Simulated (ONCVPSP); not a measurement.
**Pseudopotential generation for lead (Pb): ONCV, PBE, scalar-relativistic.**

* Element: Pb (Z = 82)
* Generator: ONCVPSP 4.0.1
* Type: optimised norm-conserving Vanderbilt (ONCV)
* Functional: PBE
* Relativity: scalar-relativistic
* Frozen core: [Xe] 4f14 5d10
* Valence charge: 4
* Reference configuration: 6s2 6p2
* Partial waves: 6s: rc 1.80 bohr, ncon 4, nbas 7, qcut 3.7 1/bohr, 2 projectors, debl 0.5 Ha; 6p: rc 2.00 bohr, ncon 4, nbas 7, qcut 4.4 1/bohr, 2 projectors, debl 2.7 Ha; d scattering state at 0.08 Ha: rc 1.85 bohr, ncon 5, nbas 10, qcut 6.1 1/bohr, 1 projector
* Local potential: polynomial inside 1.65 bohr (lpopt 3, dvloc0 -1 Ha)
* Core correction: Teter function fitted to the true core (icmod 2), fcfact 0.25

All-electron outer shells of the reference configuration (PBE, scalar-relativistic, ld1.x):

| shell | level (eV) | outermost node (bohr) | outermost maximum (bohr) |
| --- | --- | --- | --- |
| 5p | -85.83 | 0.49 | 0.88 |
| 5d | -21.18 | 0.52 | 1.07 |
| 6s | -12.04 | 1.01 | 1.95 |
| 6p | -3.50 | 1.18 | 2.67 |

Does this generation succeed?

No. ONCVPSP 4.0.1 stopped with "ERROR pspot: first pseudo wave function has node, program will stop": the optimised pseudo-wave of the first projector has a node, so the radial equation cannot be inverted for a potential. It happened in the s channel.

The ONCVPSP run behind this lasted 0.37 s of wall time on one thread (processor not recorded).
